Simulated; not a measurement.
The gradient vanishes at this geometry of Ge3H7.

```xyz
10

Ge    -2.3374    -0.0023     0.4028
Ge    -0.3637     0.0028    -1.0234
Ge     1.7376    -0.0004     0.2555
H     -2.4057     1.2562     1.3202
H     -2.4028    -1.2641     1.3160
H     -0.4076    -1.2447    -1.9433
H     -0.4094     1.2564    -1.9349
H      1.4463     0.0109     1.7747
H      2.5786     1.2527    -0.0918
H      2.5642    -1.2674    -0.0758
```
Charge 0, spin multiplicity 2.

Q: A frequency calculation with PBE/def2-TZVP, unrestricted follows. What does it show?

A: First-order saddle, 76i cm⁻¹. Harmonic wavenumbers (cm⁻¹): 76i, 60, 93, 226, 265, 288, 394, 422, 484, 487, 621, 630 (the lowest ones). The lowest imaginary mode moves mainly H10, H9, H8. Stepping along it and relaxing lowers the energy by 0.65 kcal/mol: the bonds are kept (that point against this one: another conformation, Ge–Ge–Ge–H torsions 60/61/180° against 1/61/119/121°), and the point group is then Cs (minimum). At the final point <S²> = 0.75.
